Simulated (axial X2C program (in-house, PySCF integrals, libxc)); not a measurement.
## Spin–orbit effects down a group: molecules with P (ions), HF

Calculated with an in-house all-electron X2C program for linear molecules (integrals from PySCF), spin-free (one-electron X2C) or two-component (2c: spin–orbit coupling with atomic mean-field Coulomb and Gaunt terms, which also bring small scalar terms), in Dyall basis sets with cores contracted in-house; open shells are unrestricted.

Basis sets: Cs dyall-cv3z, Fr dyall-cv3z, H dyall-v3z, K dyall-cv3z, Li dyall-cv3z, Na dyall-cv3z, P dyall-v3z, Rb dyall-cv3z.

```
molecule   spin-free state  Re (Å)  ωe (cm⁻¹)  De (eV)  2c state  Re 2c (Å)  ωe 2c (cm⁻¹)  De 2c (eV)
     PH⁺  M_S = 1/2, Λ = 1   1.415     2522.0     2.36   Ω = 1/2      1.415        2521.4        2.38
    LiP⁺  M_S = 3/2, Λ = 0   2.689      243.2     0.38   Ω = 3/2      2.689         243.2        0.38
    NaP⁺  M_S = 3/2, Λ = 0   3.119      119.8     0.21   Ω = 3/2      3.119         119.8        0.21
     KP⁺  M_S = 3/2, Λ = 0   3.681       70.4     0.10   Ω = 3/2      3.681          70.4        0.10
    RbP⁺  M_S = 3/2, Λ = 0   3.904       53.2     0.08   Ω = 3/2      3.904          53.2        0.08
    CsP⁺                 ?       ?          ?        ?         ?          ?             ?           ?
    FrP⁺  M_S = 3/2, Λ = 0   4.284       38.6     0.06   Ω = 3/2      4.283          38.6        0.06
```

(1) Estimate the 2c Re and ωe of CsP⁺ as the mean of its neighbours in the table.

Fragments in 2c: P+ + H, P + Li+, P + Na+, K+ + P, Rb+ + P, Cs+ + P, Fr+ + P. Each entry is the lowest single determinant of a limited PBE0 search at one distance. De goes to single-determinant-based atoms at the same level (for ions the charge split of lowest energy) and is withheld (n/a) where an atom does not fit its ground term or J level. Main or longest-lived isotopes. One determinant is a doubtful description, or other states lie close, for LiP⁺, NaP⁺, KP⁺, RbP⁺, CsP⁺, FrP⁺; these need not be ground states, and all values refer to the states named. With several unpaired electrons the Ω given is that of one determinant, not necessarily of the lowest component. Some light 2c atoms are not at their ground J level, so De misses part of their lowering (0.04 eV or less).

Answers

(1) Re ≈ 4.094 Å, ωe ≈ 45.9 cm⁻¹. The HF runs give the row below, so the estimate misses by -0.095 Å and 3.6 cm⁻¹.

```json
{"molecule": "CsP⁺", "spin-free state": "M_S = 3/2, Λ = 0", "Re (Å)": "4.188", "ωe (cm⁻¹)": "42.3", "De (eV)": "0.06", "2c state": "Ω = 3/2", "Re 2c (Å)": "4.189", "ωe 2c (cm⁻¹)": "42.3", "De 2c (eV)": "0.06"}
```

Time and hardware: 14 timed runs behind this (inputs of 2 atoms) needed 0.5 to 15 s of wall time each (median 1.4 s), on one thread of various Arm Neoverse and Intel Xeon processors (where recorded). Some hosts were shared with other jobs.
